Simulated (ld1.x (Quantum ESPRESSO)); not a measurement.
## Pseudopotential generation for cadmium (Cd): PAW, BLYP, scalar-relativistic.

Input for ld1.x (Quantum ESPRESSO) 7.5:

```
&input
   title='Cd', zed=48., rel=1, dft='BLYP', iswitch=3,
   config='[Kr] 4d10 5s1 5p1',
   nld=3, rlderiv=2.20, eminld=-10.0, emaxld=5.0, deld=0.04
 /
 &inputp
   pseudotype=3, lpaw=.true., tm=.true., lloc=-1, rcloc=1.95,
   nlcc=.true., new_core_ps=.true., rcore=0.75,
   which_augfun='PSQ', rmatch_augfun_nc=.true.,
   file_pseudopw='Cd.UPF', file_wfcaegen='ae.wfc', file_wfcncgen='nc.wfc', file_beta='beta', file_chi='chi', file_wfcusgen='us.wfc'
 /
6
4S  1  0   2.00   0.00  1.15  1.40  0.0
5S  2  0   1.00   0.00  1.15  1.40  0.0
4P  2  1   6.00   0.00  1.60  1.75  0.0
5P  3  1   1.00   0.00  1.60  1.75  0.0
4D  3  2  10.00   0.00  1.55  2.00  0.0
4D  3  2   0.00  -0.65  1.55  2.00  0.0
 &test
   configts(1)='4s2 4p6 4d10 5s1 5p1'
 /
```

Command:

```bash
ld1.x < Cd.in > Cd.out
```

Resulting log (shortened: banner, matrices, multipoles, cross overlaps and the repeated all-electron block are left out):

```
Program LD1 v.7.5
     --------------------------- All-electron run ----------------------------

     Cd
     scalar relativistic calculation

     atomic number is 48.00
     dft =BLYP   lsd =0 sic =0 latt =0  beta=0.20 tr2=1.0E-14
     Exchange-correlation= BLYP
                           (   1   3   1   3   0   0   0)
     mesh =1239 r(mesh) =  99.86297 a.u. xmin = -7.00 dx = 0.01250
     1 Ry =  13.60569312 eV, c = 137.03599908

     n l     nl                  e(Ry)          e(Ha)          e(eV)
     1 0     1S 1( 2.00)     -1950.0675      -975.0337    -26532.0194
     2 0     2S 1( 2.00)      -289.6240      -144.8120     -3940.5356
     2 1     2P 1( 6.00)      -259.9138      -129.9569     -3536.3072
     3 0     3S 1( 2.00)       -54.0682       -27.0341      -735.6360
     3 1     3P 1( 6.00)       -44.3248       -22.1624      -603.0696
     4 0     4S 1( 2.00)        -7.9155        -3.9577      -107.6952
     4 1     4P 1( 6.00)        -5.0521        -2.5260       -68.7367
     3 2     3D 1(10.00)       -29.0693       -14.5346      -395.5074
     4 2     4D 1(10.00)        -0.9900        -0.4950       -13.4699
     5 0     5S 1( 1.00)        -0.5086        -0.2543        -6.9193
     5 1     5P 1( 1.00)        -0.1500        -0.0750        -2.0409

     final scf error:  7.5E-15 reached in  28 iterations

     Etot =  -11190.167882 Ry,   -5595.083941 Ha, -152249.990196 eV

     Ekin =   11644.878161 Ry,    5822.439080 Ha,  158436.638712 eV
     Encl =  -27048.414667 Ry,  -13524.207334 Ha, -368012.429425 eV
     Eh   =    4523.012455 Ry,    2261.506228 Ha,   61538.719458 eV
     Exc  =    -309.643831 Ry,    -154.821915 Ha,   -4212.918941 eV

     normalization and overlap integrals

     s(1S/1S) =  1.000000  <r> =   0.0304  <r2> =    0.0012  r(max) =   0.0196
     s(2S/2S) =  1.000000  <r> =   0.1317  <r2> =    0.0204  r(max) =   0.1112
     s(2P/2P) =  1.000000  <r> =   0.1148  <r2> =    0.0161  r(max) =   0.0888
     s(3S/3S) =  1.000000  <r> =   0.3584  <r2> =    0.1469  r(max) =   0.3259
     s(3P/3P) =  1.000000  <r> =   0.3572  <r2> =    0.1481  r(max) =   0.3178
     s(4S/4S) =  1.000000  <r> =   0.8786  <r2> =    0.8749  r(max) =   0.7916
     s(4P/4P) =  1.000000  <r> =   0.9597  <r2> =    1.0559  r(max) =   0.8427
     s(3D/3D) =  1.000000  <r> =   0.3348  <r2> =    0.1334  r(max) =   0.2668
     s(4D/4D) =  1.000000  <r> =   1.2826  <r2> =    2.0041  r(max) =   0.9790
     s(5S/5S) =  1.000000  <r> =   2.8053  <r2> =    9.0867  r(max) =   2.2906
     s(5P/5P) =  1.000000  <r> =   4.1694  <r2> =   20.7764  r(max) =   3.1308

     ------------------------ End of All-electron run ------------------------

     --------------------- Generating PAW atomic setup --------------------

      Generating local potential from pseudized AE potential:
      Matching radius rcloc =   1.9500

      Local pseudo, rcloc= 1.972 Estimated cut-off energy=     6.42 Ry

      Computing core charge for nlcc:

       r > 0.75 : true rho core
      Core charge pseudized with two Bessel functions
      Integrated core pseudo-charge :   7.53
      Wfc-us  4S rcutus= 1.389  Estimated cut-off energy=    28.40 Ry
      Wfc-us  5S rcutus= 1.389  Estimated cut-off energy=    56.87 Ry
      Wfc-us  4P rcutus= 1.740  Estimated cut-off energy=    28.86 Ry
      Wfc-us  5P rcutus= 1.740  Estimated cut-off energy=    54.05 Ry
      Wfc-us  4D rcutus= 2.021  Estimated cut-off energy=    29.13 Ry
      Wfc-us  4D rcutus= 2.021  Estimated cut-off energy=    33.76 Ry

     Required augmentation: PSQ   radius:    2.000000

     Q pseudized with Bessel functions
     Expected ecutrho=     270.0773 due to l1=  0   l2=  2

     Estimated PAW energy = -606.958420 Ryd

     ------------------- End of pseudopotential generation -------------------

     Computing logarithmic derivative in   2.19256
     Computing logarithmic derivative in   2.19256
     Computing the partial wave expansion
     R is outside the sphere for l=    0 j= 0.00
     R is outside the sphere for l=    0 j= 0.00
     R is outside the sphere for l=    1 j= 0.00
     R is outside the sphere for l=    1 j= 0.00
     R is outside the sphere for l=    2 j= 0.00
     R is outside the sphere for l=    2 j= 0.00

     ---------------------- Testing the pseudopotential ----------------------

     Cd
     scalar relativistic calculation

     atomic number is 48.00   valence charge is 20.00
     dft = SLA  LYP  B88  BLYP   lsd =0 sic =0 latt =0  beta=0.20 tr2=1.0E-14
     mesh =1239 r(mesh) =  99.86297 xmin = -7.00 dx = 0.01250

     n l     nl             e AE (Ry)        e PS (Ry)    De AE-PS (Ry)
     1 0     4S   1( 2.00)       -7.91545       -7.91540       -0.00005
     2 1     4P   1( 6.00)       -5.05205       -5.05200       -0.00005
     3 2     4D   1(10.00)       -0.99002       -0.98999       -0.00003
     2 0     5S   1( 1.00)       -0.50856       -0.50855       -0.00001
     3 1     5P   1( 1.00)       -0.15000       -0.15000       -0.00000

     eps = 8.8E-15  iter = 57

     Etot =  -11190.167882 Ry,   -5595.083941 Ha, -152249.990196 eV
     Etotps =  -606.958419 Ry,    -303.479210 Ha,   -8258.089992 eV

     Ekin =     445.260674 Ry,     222.630337 Ha,    6058.080093 eV
     Encl =   -1030.835782 Ry,    -515.417891 Ha,  -14025.235305 eV
     Ehrt =     288.260709 Ry,     144.130354 Ha,    3921.986742 eV
     Ecxc =    -309.644021 Ry,    -154.822010 Ha,   -4212.921521 eV
     (Ecc =     -24.457464 Ry,     -12.228732 Ha,    -332.760750 eV)

     ---------------------- End of pseudopotential test ----------------------
```

Generation and configuration tests took about 3.8 s on one core of a shared server CPU.

Transferability test of the new file with ld1.x, input:

```
&input
   title='Cd', zed=48., rel=1, dft='BLYP', iswitch=2,
   config='[Kr] 4d10 5s1 5p1'
 /
 &test
   file_pseudo='Cd.UPF', nconf=8,
   configts(1)='4s2 4p6 4d10 5s1 5p1',
   configts(2)='4s2 4p6 4d10 5s2 5p0',
   configts(3)='4s2 4p6 4d10 5s1 5p0',
   configts(4)='4s2 4p6 4d10 5s0 5p0',
   configts(5)='4s2 4p6 4d10 5s0 5p1',
   configts(6)='4s2 4p6 4d10 5s1.5 5p0',
   configts(7)='4s2 4p6 4d9 5s2 5p0',
   configts(8)='4s2 4p6 4d8 5s0 5p0'
 /
```

```bash
ld1.x < Cd.test.in > Cd.test.out
```

Pseudopotential blocks of its output, shortened (energy terms left out; the distinct warnings before each block abridged to one line each):

```
     ---------------------- Testing the pseudopotential ----------------------

     n l     nl             e AE (Ry)        e PS (Ry)    De AE-PS (Ry)
     1 0     4S   1( 2.00)       -7.91545       -7.91540       -0.00005
     2 1     4P   1( 6.00)       -5.05205       -5.05200       -0.00005
     3 2     4D   1(10.00)       -0.99002       -0.98999       -0.00003
     2 0     5S   1( 1.00)       -0.50856       -0.50855       -0.00001
     3 1     5P   1( 1.00)       -0.15000       -0.15000       -0.00000

     eps = 9.1E-15  iter = 39

     Etot =  -11190.167882 Ry,   -5595.083941 Ha, -152249.990197 eV
     Etotps =  -606.958419 Ry,    -303.479210 Ha,   -8258.089992 eV

     ---------------------- End of pseudopotential test ----------------------

          Warning: convergence not achieved
     ---------------------- Testing the pseudopotential ----------------------

     n l     nl             e AE (Ry)        e PS (Ry)    De AE-PS (Ry)
     1 0     4S   1( 2.00)       -7.77197       -7.77238        0.00041
     2 1     4P   1( 6.00)       -4.90817       -4.90862        0.00045
     3 2     4D   1(10.00)       -0.85012       -0.85020        0.00009
     2 0     5S   1( 2.00)       -0.41530       -0.41526       -0.00004
     3 1     5P   1( 0.00)       -0.08738       -0.08733       -0.00004

     eps = 1.6E-13  iter =201

     Etot =  -11190.511353 Ry,   -5595.255676 Ha, -152254.663352 eV
     Etotps =  -607.301953 Ry,    -303.650977 Ha,   -8262.764008 eV
     dEtot_ae =      -0.343471 Ry
     dEtot_ps =      -0.343534 Ry,   Delta E=       0.000063 Ry

     ---------------------- End of pseudopotential test ----------------------

          ---------------------- Testing the pseudopotential ----------------------

     n l     nl             e AE (Ry)        e PS (Ry)    De AE-PS (Ry)
     1 0     4S   1( 2.00)       -8.42429       -8.42449        0.00019
     2 1     4P   1( 6.00)       -5.56141       -5.56180        0.00039
     3 2     4D   1(10.00)       -1.49770       -1.49770        0.00000
     2 0     5S   1( 1.00)       -0.96759       -0.96754       -0.00005
     3 1     5P   1( 0.00)       -0.55059       -0.55043       -0.00016

     eps = 4.2E-15  iter = 42

     Etot =  -11189.826424 Ry,   -5594.913212 Ha, -152245.344422 eV
     Etotps =  -606.616944 Ry,    -303.308472 Ha,   -8253.443977 eV
     dEtot_ae =       0.341458 Ry
     dEtot_ps =       0.341476 Ry,   Delta E=      -0.000018 Ry

     ---------------------- End of pseudopotential test ----------------------

          ---------------------- Testing the pseudopotential ----------------------

     n l     nl             e AE (Ry)        e PS (Ry)    De AE-PS (Ry)
     1 0     4S   1( 2.00)       -9.16728       -9.16723       -0.00005
     2 1     4P   1( 6.00)       -6.30478       -6.30511        0.00032
     3 2     4D   1(10.00)       -2.23068       -2.23057       -0.00011
     2 0     5S   1( 0.00)       -1.58503       -1.58498       -0.00006
     3 1     5P   1( 0.00)       -1.09468       -1.09433       -0.00035

     eps = 7.4E-15  iter = 22

     Etot =  -11188.555043 Ry,   -5594.277522 Ha, -152228.046407 eV
     Etotps =  -605.345393 Ry,    -302.672697 Ha,   -8236.143656 eV
     dEtot_ae =       1.612839 Ry
     dEtot_ps =       1.613026 Ry,   Delta E=      -0.000187 Ry

     ---------------------- End of pseudopotential test ----------------------

          ---------------------- Testing the pseudopotential ----------------------

     n l     nl             e AE (Ry)        e PS (Ry)    De AE-PS (Ry)
     1 0     4S   1( 2.00)       -8.54250       -8.54182       -0.00068
     2 1     4P   1( 6.00)       -5.67969       -5.67904       -0.00065
     3 2     4D   1(10.00)       -1.61118       -1.61090       -0.00029
     2 0     5S   1( 0.00)       -1.04140       -1.04139       -0.00001
     3 1     5P   1( 1.00)       -0.60796       -0.60801        0.00004

     eps = 7.3E-15  iter = 18

     Etot =  -11189.401384 Ry,   -5594.700692 Ha, -152239.561462 eV
     Etotps =  -606.191814 Ry,    -303.095907 Ha,   -8247.659790 eV
     dEtot_ae =       0.766498 Ry
     dEtot_ps =       0.766606 Ry,   Delta E=      -0.000108 Ry

     ---------------------- End of pseudopotential test ----------------------

          ---------------------- Testing the pseudopotential ----------------------

     n l     nl             e AE (Ry)        e PS (Ry)    De AE-PS (Ry)
     1 0     4S   1( 2.00)       -8.08512       -8.08543        0.00031
     2 1     4P   1( 6.00)       -5.22181       -5.22223        0.00042
     3 2     4D   1(10.00)       -1.16149       -1.16154        0.00005
     2 0     5S   1( 1.50)       -0.68187       -0.68182       -0.00005
     3 1     5P   1( 0.00)       -0.30588       -0.30578       -0.00009

     eps = 8.8E-15  iter = 35

     Etot =  -11190.237997 Ry,   -5595.118999 Ha, -152250.944167 eV
     Etotps =  -607.028567 Ry,    -303.514284 Ha,   -8259.044402 eV
     dEtot_ae =      -0.070116 Ry
     dEtot_ps =      -0.070148 Ry,   Delta E=       0.000032 Ry

     ---------------------- End of pseudopotential test ----------------------

          Warning: n=1, l=0 expected 0 nodes, found 1
     ---------------------- Testing the pseudopotential ----------------------

     n l     nl             e AE (Ry)        e PS (Ry)    De AE-PS (Ry)
     1 0     4S   1( 2.00)       -8.79091       -8.79338        0.00247
     2 1     4P   1( 6.00)       -5.91278       -5.91450        0.00172
     3 2     4D   1( 9.00)       -1.79251       -1.79338        0.00087
     2 0     5S   1( 2.00)       -1.07337       -1.07328       -0.00009
     3 1     5P   1( 0.00)       -0.61633       -0.61648        0.00015

     eps = 9.9E-15  iter =131

     Etot =  -11189.203160 Ry,   -5594.601580 Ha, -152236.864483 eV
     Etotps =  -605.993176 Ry,    -302.996588 Ha,   -8244.957188 eV
     dEtot_ae =       0.964722 Ry
     dEtot_ps =       0.965243 Ry,   Delta E=      -0.000521 Ry

     ---------------------- End of pseudopotential test ----------------------
```

The test run then stopped with an error in new_paw_hamiltonian: “negative rho”.
